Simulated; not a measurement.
Reactions of C5H11Cl, SMILES `CC(C)CCCl`.

Calculated with an electronic-structure code (gas phase, PBE0-D4/def2-TZVP geometries, no zero-point term in ΔE). CCSD(T)/CBS adds triple-zeta CCSD(T) − MP2 to the extrapolated MP2 energy (def2 sets, frozen cores). This one scheme is used for every species. Elements past krypton have def2 core potentials. For Ta outer-core shells are correlated without core-valence functions, which leaves a few kJ/mol of doubt a bond. Each species was taken in one conformer, which may not be the lowest.

**Question.** Order these by ΔE at CCSD(T)/CBS, lowest first. (An estimate is asked.)
A. `CC(C)CCCl` + H–F → `FCCCl` + `CCC`
B. `CC(C)CCCl` + HCl → `CC(C)Cl` + `CCCl`
C. `CC(C)CCCl` + `[O]=[Ta]([OH])([F])[F]` → `C[O][Ta](=[O])([F])[F]` + `CCCCCl`
D. `CC(C)CCCl` + `NB(O)F` → `CC(C)OB(N)F` + `CCCl`
E. `CC(C)CCCl` + H₂ → `CCl` + `CC(C)C`
F. `CC(C)CCCl` + `CCOBS` → `CC(C)OBS` + `CCCCCl`
G. `CC(C)CCCl` + `COC(OC)OC` → `COC(CCl)(OC)OC` + `CC(C)C`

**Answer.** E (-49.2 kJ/mol), F (-11.9 kJ/mol), G (-0.6 kJ/mol), B (+11.5 kJ/mol), D (+27.2 kJ/mol), C (+50.6 kJ/mol), A (+58.7 kJ/mol).

Largest T1 diagnostic: 0.020, for `[O]=[Ta]([OH])([F])[F]`.

Wall-clock times of runs on species here: PBE0-D4/def2-TZVP vibrational analysis (13 runs), 0.15 s to 3.4 min each. They ran on 2 to 4 threads of various AMD EPYC, Arm Neoverse and Intel Xeon processors (where recorded), plus one NVIDIA H100 GPU for one of the runs. Some shared hosts and GPUs; development build.
